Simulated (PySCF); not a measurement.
## One change at a time: excitation energies

Theory: TDDFT PBE0/def2-SVPD, vertical, gas phase, core orbitals frozen in the response in PySCF. Geometries: GFN2-xTB; one conformer of each isolated species. Triplets are in the Tamm–Dancoff approximation.

Parent: `C[C@@H](F)C[SiH2]F`, with lowest singlet excitation energy 7.63 eV, S1–T1 gap 0.41 eV, LUMO energy 0.16 eV, HOMO–LUMO gap 9.02 eV, lowest triplet energy 7.22 eV. Its spectrum: 162 nm (f 0.006); 151 nm (f 0.033); 151 nm (f 0.023); 145 nm (f 0.005); 139 nm (f 0.022).

Problem. Give the shifts from the parent for: F replaced by Cl (`C[C@@H](Cl)C[SiH2]F`); C replaced by Si (`C[C@@H](F)[SiH2][SiH2]F`); C replaced by Si (`F[SiH2]C[C@H](F)[SiH3]`); terminal C group replaced by H (`FCC[SiH2]F`); C replaced by Si (`C[Si@@H](F)C[SiH2]F`); CH2 inserted into a Si-F bond (`C[C@@H](F)C[SiH2]CF`); C-C bond made double (`C/C(F)=C\[SiH2]F`); SiH2 inserted into a C-C bond (`C[C@@H](F)[SiH2]C[SiH2]F`); C-C bond made double (`C=C(F)C[SiH2]F`).

Solution. 

```json
{"change": "F replaced by Cl", "SMILES": "C[C@@H](Cl)C[SiH2]F", "Δ S1 (eV)": "-0.37", "Δ S1−T1 (eV)": "+0.19", "Δ LUMO (eV)": "-0.05", "Δ gap (eV)": "-0.24", "Δ T1 (eV)": "-0.56"}
{"change": "C replaced by Si", "SMILES": "C[C@@H](F)[SiH2][SiH2]F", "Δ S1 (eV)": "-1.43", "Δ S1−T1 (eV)": "+0.38", "Δ LUMO (eV)": "-1.13", "Δ gap (eV)": "-1.67", "Δ T1 (eV)": "-1.80"}
{"change": "C replaced by Si", "SMILES": "F[SiH2]C[C@H](F)[SiH3]", "Δ S1 (eV)": "-0.77", "Δ S1−T1 (eV)": "-0.04", "Δ LUMO (eV)": "-0.18", "Δ gap (eV)": "-0.92", "Δ T1 (eV)": "-0.72"}
{"change": "terminal C group replaced by H", "SMILES": "FCC[SiH2]F", "Δ S1 (eV)": "-0.08", "Δ S1−T1 (eV)": "0.00", "Δ LUMO (eV)": "-0.13", "Δ gap (eV)": "-0.06", "Δ T1 (eV)": "-0.08"}
{"change": "C replaced by Si", "SMILES": "C[Si@@H](F)C[SiH2]F", "Δ S1 (eV)": "-0.17", "Δ S1−T1 (eV)": "+0.01", "Δ LUMO (eV)": "-0.27", "Δ gap (eV)": "-0.26", "Δ T1 (eV)": "-0.17"}
{"change": "CH2 inserted into a Si-F bond", "SMILES": "C[C@@H](F)C[SiH2]CF", "Δ S1 (eV)": "+0.06", "Δ S1−T1 (eV)": "+0.06", "Δ LUMO (eV)": "+0.39", "Δ gap (eV)": "-0.07", "Δ T1 (eV)": "0.00"}
{"change": "C-C bond made double", "SMILES": "C/C(F)=C\\[SiH2]F", "Δ S1 (eV)": "-1.39", "Δ S1−T1 (eV)": "+1.68", "Δ LUMO (eV)": "-0.99", "Δ gap (eV)": "-2.04", "Δ T1 (eV)": "-3.07"}
{"change": "SiH2 inserted into a C-C bond", "SMILES": "C[C@@H](F)[SiH2]C[SiH2]F", "Δ S1 (eV)": "-0.35", "Δ S1−T1 (eV)": "-0.03", "Δ LUMO (eV)": "-0.05", "Δ gap (eV)": "-0.55", "Δ T1 (eV)": "-0.33"}
{"change": "C-C bond made double", "SMILES": "C=C(F)C[SiH2]F", "Δ S1 (eV)": "-1.42", "Δ S1−T1 (eV)": "+1.42", "Δ LUMO (eV)": "-0.38", "Δ gap (eV)": "-1.75", "Δ T1 (eV)": "-2.84"}
```

S1 falls most with C replaced by Si (-1.43 eV), and it rises most with CH2 inserted into a Si-F bond (+0.06 eV). S1 is simply the lowest singlet of each species and needn't be the same kind of state throughout. Over these 9 changes the shifts of S1 and of the HOMO–LUMO gap correlate with r = 0.98.

Lowest levels of each derivative:
- `C[C@@H](Cl)C[SiH2]F`: 7.26 eV (f 0.003); 7.43 eV (f 0.008); 7.73 eV (f 0.033)
- `C[C@@H](F)[SiH2][SiH2]F`: 6.20 eV (f 0.029); 6.70 eV (f 0.044); 7.01 eV (f 0.011)
- `F[SiH2]C[C@H](F)[SiH3]`: 6.86 eV (f 0.062); 7.27 eV (f 0.001); 7.79 eV (f 0.007)
- `FCC[SiH2]F`: 7.55 eV (f 0.003); 8.18 eV (f 0.011); 8.25 eV (f 0.007)
- `C[Si@@H](F)C[SiH2]F`: 7.46 eV (f 0.039); 7.93 eV (f 0.007); 8.02 eV (f 0.008)
- `C[C@@H](F)C[SiH2]CF`: 7.69 eV (f 0.037); 7.87 eV (f 0.025); 8.13 eV (f 0.015)
- `C/C(F)=C\[SiH2]F`: 6.24 eV (f 0.197); 7.23 eV (f 0.075); 7.28 eV (f 0.005)
- `C[C@@H](F)[SiH2]C[SiH2]F`: 7.28 eV (f 0.003); 7.55 eV (f 0.010); 7.75 eV (f 0.013)
- `C=C(F)C[SiH2]F`: 6.21 eV (f 0.020); 6.83 eV (f 0.015); 7.23 eV (f 0.410)

Cost: 10 timed runs behind this (TDDFT PBE0/def2-SVPD; inputs of 11 to 17 atoms) took 15 to 55 s of wall time each (median 35 s), on one thread of various Arm Neoverse and Intel Xeon processors. The hosts were shared with other jobs, which can slow a run.
